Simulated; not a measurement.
The same ligand exchange along the group F, Cl, Br.

Isolated molecules relaxed with PBE0-D4/def2-TZVP; ΔE leaves out vibrations. CCSD(T)/CBS is the MP2 limit (def2-TZVPP, def2-QZVPP) plus CCSD(T) − MP2 in def2-TZVPP, frozen cores. This one scheme is used for every species. For Br outer-core shells are correlated without core-valence functions, which leaves a few kJ/mol of doubt a bond. Scalar relativity is left out up to krypton. One conformer a species, not always the lowest.

Order these by ΔE at CCSD(T)/CBS, lowest first. (Best estimate.)
A. `C=N[SiH2]F` + `B1CN1` → `C=N[SiH2]N1BC1` + H–F
B. `C=N[SiH2]Br` + `B1CN1` → `C=N[SiH2]N1BC1` + HBr
C. `C=N[SiH2]Cl` + `B1CN1` → `C=N[SiH2]N1BC1` + HCl

B (+3.5 kcal/mol), C (+6.4 kcal/mol), A (+14.7 kcal/mol).

Largest T1 diagnostic: 0.014, for `C=N[SiH2]N1BC1`.

Wall times of runs on species here: PBE0-D4/def2-TZVP vibrational analysis (7 runs), 1.2 s to 2 min each. They ran on 2 to 4 threads of various AMD EPYC, Arm Neoverse and Intel Xeon processors (where recorded). Some shared hosts; development build.
